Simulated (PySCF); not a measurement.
The dipole of `O=[P@]1(C)[C@@H](C1)C(C)(C)C` from its density and from atomic charges.

Coordinates (GFN2-xTB, Å) and charges (e) from the PBE0/pcSseg-1 density (PySCF):

```tsv
atom	x	y	z	Mulliken	IAO	Hirshfeld	ESP-fitted
C1	-1.389	-0.104	-1.460	-0.1815	-0.4262	-0.1219	-0.5315
C2	-1.109	0.109	0.027	-0.5645	+0.0621	+0.0288	+0.6244
C3	-1.474	-1.168	0.790	-0.1411	-0.4127	-0.1207	-0.5119
C4	-1.943	1.287	0.544	-0.1307	-0.4151	-0.1195	-0.5503
C5	0.361	0.384	0.299	-0.3508	-0.3661	-0.0712	-0.1793
C6	1.282	1.139	-0.717	-0.3633	-0.5542	-0.1366	-0.6268
P7	1.708	-0.596	-0.413	+0.8609	+1.4526	+0.4175	+0.8907
C8	3.116	-0.767	0.739	-0.4774	-0.6705	-0.1468	-0.8197
O9	1.577	-1.648	-1.433	-0.5921	-0.8913	-0.3826	-0.6035
H10	-2.400	-0.483	-1.592	+0.1098	+0.1379	+0.0412	+0.1237
H11	-0.693	-0.825	-1.879	+0.1476	+0.1567	+0.0333	+0.1378
H12	-1.310	0.830	-2.013	+0.1073	+0.1294	+0.0363	+0.1276
H13	-1.269	-1.057	1.853	+0.0996	+0.1299	+0.0346	+0.0863
H14	-0.883	-1.999	0.409	+0.1257	+0.1441	+0.0379	+0.1070
H15	-2.529	-1.403	0.665	+0.1088	+0.1350	+0.0399	+0.1389
H16	-1.822	1.407	1.619	+0.1015	+0.1313	+0.0364	+0.1224
H17	-2.997	1.122	0.333	+0.1124	+0.1377	+0.0407	+0.1279
H18	-1.635	2.211	0.058	+0.1100	+0.1360	+0.0366	+0.1309
H19	0.523	0.716	1.321	+0.1335	+0.1447	+0.0422	+0.0959
H20	0.842	1.354	-1.680	+0.1636	+0.1661	+0.0516	+0.1967
H21	1.848	1.968	-0.319	+0.1457	+0.1579	+0.0452	+0.2038
H22	3.019	-1.725	1.248	+0.1651	+0.1743	+0.0603	+0.2324
H23	3.136	0.044	1.458	+0.1438	+0.1654	+0.0560	+0.2243
H24	4.031	-0.776	0.150	+0.1661	+0.1751	+0.0607	+0.2523
```

Task: Form Σ q r in debye for every column and set it beside the full dipole.

Result: The full density gives (0.45, 2.41, 2.86) D, 3.77 D in size; dipole vectors point from the negative to the positive end.

| scheme | μx | μy | μz | size (D) | share of the full size (%) | angle to the full dipole (°) |
| --- | --- | --- | --- | --- | --- | --- |
| Mulliken | 0.83 | 1.67 | 2.43 | 3.07 | 81 | 10 |
| IAO | 1.07 | 2.36 | 3.70 | 4.52 | 120 | 10 |
| Hirshfeld | 0.74 | 1.67 | 2.22 | 2.88 | 76 | 9 |
| ESP-fitted | 0.46 | 2.45 | 2.85 | 3.79 | 101 | 1 |

Task: Which set comes closest?

Result: Length of the difference vector: ESP-fitted 0.05 D, Mulliken 0.93 D, Hirshfeld 1.02 D, IAO 1.04 D. Closest: ESP-fitted. The schemes that divide the density aren't constrained to reproduce the dipole.

Task: What is left for the Hirshfeld atoms' own dipoles?

Result: The Hirshfeld atoms' densities add up to the full density, so μ = Σ q r + Σ (atomic dipoles). The atomic dipoles sum to (0.45, 2.41, 2.86) − (0.74, 1.67, 2.22) = (-0.29, 0.74, 0.64) D, 1.02 D in size.

Task: With the origin at the mean of the coordinates, (0.000, 0.001, 0.000) Å, which are the largest single terms, by size, of the Mulliken dipole along the direction of the full one?

Result: O9 +5.56, P7 -2.03, H11 -1.44, C1 +1.17, H23 +1.04 D; all 24 atoms together +3.02 D. The single terms depend on the origin, their sum doesn't.

Task: Give the size of the full dipole in other units.

Result: 3.77 D = 1.481 au = 0.784 e·Å = 12.56 × 10⁻³⁰ C·m.

Geometry: GFN2-xTB; no solvent, vibrations or thermal averaging.

The values belong to the conformer `[CH3:1][C:2]([CH3:3])([CH3:4])[C@@H:5]1[CH2:6][P@:7]1([CH3:8])=[O:9]`: C1–C2–C5–C6 32°.

Timing: the PBE0/pcSseg-1 NMR shielding run behind this (24 atoms in its input) needed 46 s of wall time on one thread of Arm Neoverse V2, with a peak memory of 1.1 GiB. The host was shared with other jobs.
